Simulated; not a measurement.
Species: U76+. Configuration: [Ne] 3s2 3p4.

Calculated with a radial shooting solver on a logarithmic mesh with Libxc functionals: Dirac Kohn-Sham, BLYP, spin-unpolarised, spherical densities, finite nucleus; open shells fill j = l - 1/2 first; Fermi nuclear charge, rms radius 5.8571 fm.

Energy parts (eV):
total: -562114.00
kinetic: 724342.52
electron-nucleus: -1327618.90
Hartree: 47400.34
exchange-correlation: -6237.96

Orbitals (lengths in bohr, moments of r in powers of bohr):
orbital  occ.  eigenvalue (eV)  <1/r>  small-component weight
1s1/2       2        -122600.3  122.4                1.27e-01
2s1/2       2        -28299.42  31.27                3.05e-02
2p1/2       2        -27630.35  31.19                3.05e-02
2p3/2       4        -23728.67  23.02                2.60e-02
3s1/2       2        -11276.52  12.23                1.19e-02
3p1/2       2        -11026.13  12.14                1.18e-02
3p3/2       2        -9975.946  9.900                1.06e-02
3d3/2       0        -9658.988  9.749                1.03e-02
3d5/2       0        -9429.448  9.295                1.00e-02
4s1/2       0        -5966.968  6.254                6.05e-03

The highest occupied level is 3p3/2 at -9975.9 eV. For comparison, the ionisation energy in NIST's Atomic Spectra Database is 10040 eV (theoretical). In exact Kohn-Sham theory the highest level is minus the ionisation energy; the functional's error, spin-orbit coupling or QED terms that a run lacks, the filling of open shells and the uncertainty of a tabulated value can all part the two. The density falls to 0.001 e/bohr^3 at r = 0.45 bohr.

Beside tabulated values, note that spin-unpolarised runs miss the spin-polarisation part of the exchange energy of open shells.

Time and hardware: the run behind this took 0.05 s of wall time on one thread (processor not recorded).
